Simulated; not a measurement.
Input (PBE-QIDH/def2-TZVPD):

Input:
```yaml
crystal:
  periodic: [false, false, false]
  atoms:
    - {symbol: Hf, position_ang: [-0.11430545, -0.02686156, -0.14475332]}
    - {symbol: O, position_ang: [1.66753911, 0.35492899, -0.30264684]}
    - {symbol: O, position_ang: [-0.63879008, -0.11317493, 1.60542674]}
basis:
  gaussian:
    orbitals: def2-TZVPD
hamiltonian:
  xc: {name: PBE-QIDH}
total_charge: -1
magnetization: {spin_polarized: true, initial_magnetization: 1}
correlation: {electrons: outside_noble_gas}
```

End of the output:

```
integrals: 0.10 GiB planned
870 factors; integrals over basis functions are off by at most 5.9e-4 eV
mean field: 0.57 GiB planned
mean field evaluation 1: about -5383.5916 eV, gradient 3.2e1 eV
mean field evaluation 2: about -5383.6938 eV, gradient 3.2e1 eV
mean field evaluation 4: about -5388.6478 eV, gradient 2.0e0 eV
mean field evaluation 8: about -5388.7650 eV, gradient 6.0e-1 eV
mean field evaluation 16: about -5388.7848 eV, gradient 1.9e-2 eV
mean field evaluation 32: about -5384.9474 eV, gradient 1.7e1 eV
mean field -5388.78479332 eV, -198.0341885051 hartree, gradient 8.6e-6 eV, S^2 0.754004; 1 other end points of the search recorded, 0 dependent functions left out
6 core orbitals not correlated
reference -5388.78480749 eV, -198.0341890257 hartree; 9, 8 occupied and 108, 109 virtual orbitals, 870 factors
second order -19.56464696 eV of doubles, -0.00000000 eV of singles
Total energy: -5395.30635648 eV, -198.2738515305 hartree
```
